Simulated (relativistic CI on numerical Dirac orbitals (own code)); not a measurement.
## Bk⁴⁺ (5f7) in a crystal field

Calculated by Dirac-Coulomb-Breit CI, separate exchange-only KLI orbitals for each configuration, QED by a radiative potential, valence Slater integrals scaled by 0.85, one configuration in a parametric crystal field (own radial code).

Field parameters in Wybourne normalisation; cubic f-shell fields have B⁴₄ = √(5/14) B⁴₀ and B⁶₄ = −√(7/2) B⁶₀. The field is a parameter set, without covalency.

S and J are read from ⟨S²⟩ = S(S + 1) and ⟨J²⟩ = J(J + 1) of each level; they are not fictitious spins.

Oh, B40 = 3520, B60 = 2080 cm⁻¹, the lowest 16 levels:

| E (cm⁻¹) | Degeneracy | Irrep | S | J |
| --- | --- | --- | --- | --- |
| 0.0 | 2 | Γ7 | 3.28 | 3.50 |
| 6.9 | 4 | Γ8 | 3.28 | 3.50 |
| 18.8 | 2 | Γ6 | 3.29 | 3.50 |
| 19473 | 4 | Γ8 | 2.03 | 3.57 |
| 19553 | 2 | Γ7 | 2.06 | 3.56 |
| 20519 | 2 | Γ6 | 2.12 | 3.63 |
| 23332 | 2 | Γ7 | 2.32 | 2.92 |
| 23692 | 4 | Γ8 | 2.32 | 2.96 |
| 24728 | 2 | Γ6 | 2.15 | 3.59 |
| 24841 | 2 | Γ7 | 2.21 | 3.46 |
| 25228 | 4 | Γ8 | 2.23 | 3.53 |
| 25787 | 4 | Γ8 | 2.27 | 3.53 |
| 26442 | 4 | Γ8 | 2.19 | 4.27 |
| 26688 | 4 | Γ8 | 2.22 | 3.99 |
| 26997 | 2 | Γ6 | 2.16 | 4.58 |
| 28008 | 2 | Γ6 | 2.18 | 8.11 |

Principal g values of the ground doublet: 5.79, 5.79, 5.79.

Oh, B40 = -3350, B60 = 1410 cm⁻¹, the lowest 16 levels:

```csv
E (cm⁻¹),Degeneracy,Irrep,S,J
0.0,2,Γ6,3.28,3.50
3.3,4,Γ8,3.28,3.50
19.6,2,Γ7,3.29,3.50
19567,4,Γ8,2.04,3.55
19777,2,Γ6,2.07,3.57
20539,2,Γ7,2.10,3.50
23724,4,Γ8,2.32,2.70
23807,2,Γ7,2.31,2.93
24681,2,Γ6,2.20,3.56
24980,4,Γ8,2.22,3.60
25313,2,Γ7,2.21,3.37
26190,4,Γ8,2.33,2.69
26281,2,Γ6,2.14,4.52
26322,4,Γ8,2.16,4.46
26980,4,Γ8,2.20,4.16
28103,4,Γ8,2.17,8.35
```

Principal g values of the ground doublet: 4.50, 4.50, 4.50.

The next free-ion level lies 19979 cm⁻¹ above the lowest; the field splits the ground level into components whose J stays near 7/2 as long as their spread is small against that gap.

Levels of this model without a field, named by their leading LS term: 8S°_7/2 0, 4D°_7/2 19979, 6P°_5/2 23996, 6I°_7/2 25009, 6P°_3/2 26545, 6I°_9/2 26553, 6I°_17/2 28253, 6I°_11/2 28899 cm⁻¹.
